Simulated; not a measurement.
Values are calculated unless marked as measured or tabulated.
Q: The mean radii <r> (bohr) of the occupied orbitals of an atom or ion are listed with their occupations. Code: a radial shooting solver on a logarithmic mesh with Libxc functionals. Model: scalar-relativistic Kohn-Sham, SOGGA, spin-unpolarised, spherical densities, finite nucleus; Fermi nuclear charge, rms radius of each element as measured or else 0.836 A^(1/3) + 0.57 fm.

| orbital | occ. | <r> |
|---|---|---|
| 1s | 2 | 0.01481 |
| 2s | 2 | 0.06224 |
| 2p | 6 | 0.05720 |
| 3s | 2 | 0.1605 |
| 3p | 6 | 0.1635 |
| 3d | 10 | 0.1484 |
| 4s | 2 | 0.3503 |
| 4p | 6 | 0.3751 |
| 4d | 10 | 0.3914 |
| 4f | 14 | 0.3969 |
| 5s | 2 | 0.7478 |
| 5p | 6 | 0.8430 |
| 5d | 9 | 1.019 |
| 6s | 2 | 1.708 |
| 6p | 6 | 2.122 |
| 6d | 1 | 3.677 |

Name the element and its charge.

A: Z = 87, francium, charge +1: Fr+ in [Xe] 4f14 5d9 6s2 6p6 6d1. The 1s radius gives Z: for a bare nucleus <r> = (2 gamma + 1)/(2Z) with gamma = sqrt(1 - (Z/c)^2), 0.01463 bohr for Z = 87, and screening makes it slightly larger (0.01481 here). The occupations add up to 86, and the charge is Z minus that.

The run behind this took 0.19 s on one thread (processor not recorded).
